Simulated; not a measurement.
Reaction (formal exchange of groups at the Si–C bond): `OC[SiH](F)CF` + `C#CSCN` → `C#C[SiH](F)CF` + `NCSCO`

Computed with an electronic-structure code on PBE0-D4/def2-TZVP structures; ΔE is electronic, products minus reactants. CCSD(T)/CBS adds triple-zeta CCSD(T) − MP2 to the extrapolated MP2 energy (def2 sets, frozen cores). Functionals use def2-TZVPP. B3LYP here is the variant with VWN-RPA as its local correlation; programs differ in this. One conformer a species, not always the lowest.

```json
{"level": "B3LYP-D4", "ΔE (kcal/mol)": "-8.4", "difference from CCSD(T)/CBS": "2.7"}
{"level": "PBE", "ΔE (kcal/mol)": "-7.0", "difference from CCSD(T)/CBS": "4.1"}
{"level": "r2SCAN", "ΔE (kcal/mol)": "-8.2", "difference from CCSD(T)/CBS": "2.9"}
{"level": "PBE0", "ΔE (kcal/mol)": "-8.3", "difference from CCSD(T)/CBS": "2.8"}
{"level": "B3LYP", "ΔE (kcal/mol)": "-9.0", "difference from CCSD(T)/CBS": "2.1"}
{"level": "HF/def2-TZVPP", "ΔE (kcal/mol)": "-13.5", "difference from CCSD(T)/CBS": "-2.4"}
{"level": "MP2/def2-TZVPP", "ΔE (kcal/mol)": "-10.3", "difference from CCSD(T)/CBS": "0.8"}
{"level": "CCSD/def2-TZVPP", "ΔE (kcal/mol)": "-11.3", "difference from CCSD(T)/CBS": "-0.2"}
{"level": "HF/def2-QZVPP", "ΔE (kcal/mol)": "-13.7", "difference from CCSD(T)/CBS": "-2.6"}
{"level": "MP2/def2-QZVPP", "ΔE (kcal/mol)": "-10.6", "difference from CCSD(T)/CBS": "0.5"}
{"level": "CCSD(T)/CBS", "ΔE (kcal/mol)": "-11.1", "difference from CCSD(T)/CBS": "0"}
```

Largest T1 diagnostic among the species: 0.013.

From PBE to PBE0 (25 % exact exchange), in def2-TZVPP and without D4, ΔE moves by −1.3 kcal/mol. In def2-TZVPP, CCSD(T) changes the Hartree–Fock value by +2.7 kcal/mol (the triples alone add +0.5 kcal/mol) and MP2 changes it by +3.1 kcal/mol.

CCSD(T)/CBS has its own doubt, a few kJ/mol and more with outer-core shells, so smaller differences from it don't rank the levels.

Wall times of runs on species here (10 to 12 atoms): PBE0-D4/def2-TZVPP single point (4 runs), 3 to 4.2 s each; B3LYP-D4/def2-TZVPP single point (4 runs), 4.8 to 6.5 s each; MP2/def2-QZVPP single point (4 runs), 22 to 27 s each; PBE0-D4/def2-TZVP relaxation (4 runs), 26 to 41 s each; PBE0-D4/def2-TZVP vibrational analysis (3 runs), 2.4 to 4.3 min each; CCSD(T)/def2-TZVPP single point (4 runs), 82 s to 4 min each. They ran on 4 threads of Arm Neoverse V1 or Intel Xeon Platinum 8488C (where recorded). Some hosts were shared, so the times are rough. The program was a development build.
